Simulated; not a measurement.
Breaking the Ge1–Cl3 bond in ClFGeH2 (SMILES [F][GeH2][Cl]) (multiplicity 1 held, fragments rigid). Energies count from the point at 2.151 Å.
Geometry at that point (charge 0, multiplicity 1):
```
atom    x (Å)    y (Å)    z (Å)
----  -------  -------  -------
Ge    -0.4872  -0.2878   0.0418
F     -1.1704   1.3135   0.0343
Cl     1.6442  -0.0414  -0.1076
H     -0.8264  -0.9112   1.3962
H     -0.9993  -0.9971  -1.2124
```

Restricted levels (R-, RO-) in cc, def2 and unpolarised 6-31G sets keep to the state of the molecule at rest. U- levels take the lowest unrestricted solution at each point, which mixes spins at long bonds. Levels need not reach the same state.

Frozen-core correlation. Filled d and f shells under p-block atoms count as core.

Codes used: unnamed code (Gaussian basis) for Hartree–Fock, density functionals and correlated methods. Each number belongs to the level named beside it.

Q: One of these levels gives 446.5 kJ/mol for the energy at R = 6.882 Å. Which one is it?
(A) U-SCS-MP2/def2-SVP
(B) U-HF/def2-SVP
(C) R-CCSD(T)/def2-SVP
(D) R-MP2/def2-SVP

A: D, R-MP2/def2-SVP. The others give 316.6 (U-HF/def2-SVP), 404.0 (U-SCS-MP2/def2-SVP), 224.1 (R-CCSD(T)/def2-SVP). At this distance restricted CCSD(T) has broken down and falls far below unrestricted CCSD(T): its value is a failure of the method on a closed-shell reference, not the bond's true energy, and the R-MP2 value rests on the same poor reference.

Doubts at one or more of the structures used: a spin-contaminated determinant (U-HF/def2-SVP, U-SCS-MP2/def2-SVP); a restricted determinant that unrestricted orbitals would lower (R-MP2/def2-SVP, R-CCSD(T)/def2-SVP); other coupled-cluster roots lie near (R-CCSD(T)/def2-SVP); T1 above 0.05 (R-CCSD(T)/def2-SVP).

The program is a first-principles code.
